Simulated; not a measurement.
No73+, 29 electrons, occupied as [Ar] 3d10 4s1. Calculated with a radial shooting solver on a logarithmic mesh with Libxc functionals: Dirac Kohn-Sham, LB94 model potential, spin-unpolarised, spherical densities, finite nucleus; Fermi nuclear charge, rms radius 5.9 fm (estimated from 0.836 A^(1/3) + 0.57 fm).

Radial electron density D(r) = 4 pi r^2 rho(r):

r (bohr)   D(r) (e/bohr)
0.0006217          23.05
0.000784           30.70
0.0009887          40.42
0.001247           52.54
0.001585           67.81
0.001999           85.16
0.002521           104.5
0.003179           124.8
0.004009           143.8
0.005056           159.0
0.006377           167.3
0.008042           166.8
0.01014            158.4
0.01289            146.8
0.01626            142.1
0.0205             151.5
0.02586            173.5
0.03261            192.9
0.04113            190.4
0.05186            166.0
0.06541            147.2
0.08249            156.8
0.1049             170.8
0.1322             142.9
0.1668             80.96
0.2103             31.65
0.2652             10.30
0.3345             2.807
0.4218            0.4209
0.532            0.02357
0.6709         0.0003675

D(r) has 3 maxima, at r = 0.00708, 0.0359, 0.103 bohr, and minima at 0.0159, 0.0681 bohr, inside which lie 2.16, 11.00 electrons.

Run time: the run behind this took 0.08 s of wall time on one thread (processor not recorded).
